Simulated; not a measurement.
`CC[O][InH][CH3]` + `OB(O)O[SiH3]` → `[CH3][InH][O][SiH3]` + `CCOB(O)O`  (redistribution)

Computed with an electronic-structure code on PBE0-D4/def2-TZVP structures; ΔE is electronic, products minus reactants. CCSD(T)/CBS adds triple-zeta CCSD(T) − MP2 to the extrapolated MP2 energy (def2 sets, frozen cores). DFT in def2-TZVPP. def2 core potentials past Kr. For In outer-core shells are correlated without core-valence functions, which leaves a few kJ/mol of doubt a bond. Each species was taken in one conformer, which may not be the lowest.

```csv
level,ΔE (kcal/mol),difference from CCSD(T)/CBS
PBE-D4,-4.7,1.0
r2SCAN-D4,-5.6,0.1
ωB97X-V,-5.9,-0.2
B2PLYP,-6.0,-0.3
PBE0,-6.0,-0.3
HF/def2-TZVPP,-7.8,-2.1
CCSD/def2-TZVPP,-6.2,-0.5
HF/def2-QZVPP,-7.8,-2.1
MP2/CBS(def2),-5.8,-0.1
CCSD/CBS(def2),-6.1,-0.4
CCSD(T)/CBS,-5.7,0
```

Largest T1 diagnostic among the species: 0.015.

From PBE to PBE0 (25 % exact exchange), in def2-TZVPP and without D4, ΔE moves by −0.9 kcal/mol. In def2-TZVPP, CCSD(T) changes the Hartree–Fock value by +2.0 kcal/mol (the triples alone add +0.4 kcal/mol) and MP2 changes it by +1.9 kcal/mol.

CCSD(T)/CBS has its own doubt, a few kJ/mol and more with outer-core shells, so smaller differences from it don't rank the levels.

Wall-clock times of runs on species here: PBE0-D4/def2-TZVP vibrational analysis (3 runs), 71 s to 1.9 min each. They ran on 2 to 4 threads of AMD EPYC 7R13 or Arm Neoverse V1, plus one NVIDIA H100 GPU for 2 of the runs. Shared hosts and GPUs; development build.
